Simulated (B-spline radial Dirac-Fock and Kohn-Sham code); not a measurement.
**EELS cross sections of the Re N5 (4d5/2) edge**

System: neutral rhenium in the configuration [Xe] 4f14 5d5 6s2. Method: the first Born approximation with generalised oscillator strengths from a Dirac-Hartree-Slater potential (longitudinal and transverse terms; continuum final states only, so no white lines or fine structure). Computed with a B-spline atomic structure program. The edge is taken at 260.5 eV (tabulated value).

Edge shape dσ/dE in barn per eV:

```
E − edge (eV)  100 kV, 5 mrad  100 kV, 50 mrad  300 kV, 100 mrad
            1            20.6             59.9              34.9
            3            19.6             60.3              35.0
            6            18.4             60.2              34.9
           10            17.1             60.2              34.8
           15            15.9             60.2              35.0
           20            14.7             59.3              34.6
           30            12.6             54.5              32.2
           40            11.2             49.7              29.7
           50            10.4             46.2              28.0
           65            9.98             43.2              26.5
           80            10.0             42.3              26.1
          100            10.3             42.9              26.6
          125            10.7             44.8              27.8
          150            10.8             46.5              28.8
          200            10.1             47.1              29.5
          250            8.81             44.5              28.3
          300            7.40             40.0              26.1
```

For the first setting the maximum lies 1 eV above the edge. The intensity 300 eV above the edge is 36 % of the maximum.
